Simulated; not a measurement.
Input wanted

The species is CH4F2NSi− (9 atoms), meant as a singlet with charge -1. As SMILES of the parent species, `[CH2][Si](N)(F)F`. The shape was relaxed beforehand at B3LYP/def2-SVP. This is one conformer, not always the lowest.

```xyz
9

C    -0.8808    1.1101   -0.6991
Si    0.4044    0.0383   -0.2296
N     0.0377   -0.9616    1.1731
F     0.8977   -0.9376   -1.4919
F     1.9487    0.4956    0.2547
H    -1.3738    1.7395    0.0553
H    -0.9258    1.5162   -1.7193
H    -0.8130   -1.5118    1.0977
H     0.7936   -1.5350    1.5420
```

Settings wanted:

```json
{
  "basis set": "def2-SVP",
  "integral approximation": "automatic",
  "task": "energy",
  "method": "DFT",
  "functional": "B2PLYP",
  "reference": "RKS",
  "relativity": "none",
  "accuracy": "medium",
  "frozen core orbitals": "9",
  "start density": "atoms"
}
```

**Question.** Give a job that does this.

**Answer.** One that was run (others would do as well):

input.yaml:
```yaml
crystal:
  periodic: [false, false, false]
  atoms:
    - {symbol: C, position_ang: [-0.880758, 1.110126, -0.699101]}
    - {symbol: Si, position_ang: [0.404435, 0.038274, -0.229572]}
    - {symbol: "N", position_ang: [0.037716, -0.961613, 1.173091]}
    - {symbol: F, position_ang: [0.897675, -0.937641, -1.491883]}
    - {symbol: F, position_ang: [1.948712, 0.495574, 0.254702]}
    - {symbol: H, position_ang: [-1.373763, 1.739516, 0.055303]}
    - {symbol: H, position_ang: [-0.925847, 1.516230, -1.719304]}
    - {symbol: H, position_ang: [-0.813007, -1.511789, 1.097663]}
    - {symbol: H, position_ang: [0.793635, -1.534978, 1.542001]}
basis:
  gaussian:
    orbitals: def2-SVP
total_charge: -1
hamiltonian:
  xc: {name: B2PLYP}
correlation:
  frozen_orbitals: {C: 1, F: 1, H: 0, "N": 1, Si: 5}
```

```bash
$ dft run input.yaml --threads 1 --pin off --max-ram 3480MiB --events-out events.jsonl --progress --plain --runs-dir runs
```

Calculated total energy: -583.88969 Eh. Without diffuse functions the anion is poorly described.

Timing: the run behind this (9 atoms in its input) took 5.4 s of wall time on one thread of Arm Neoverse V1. The host was shared, and the program was a development build.
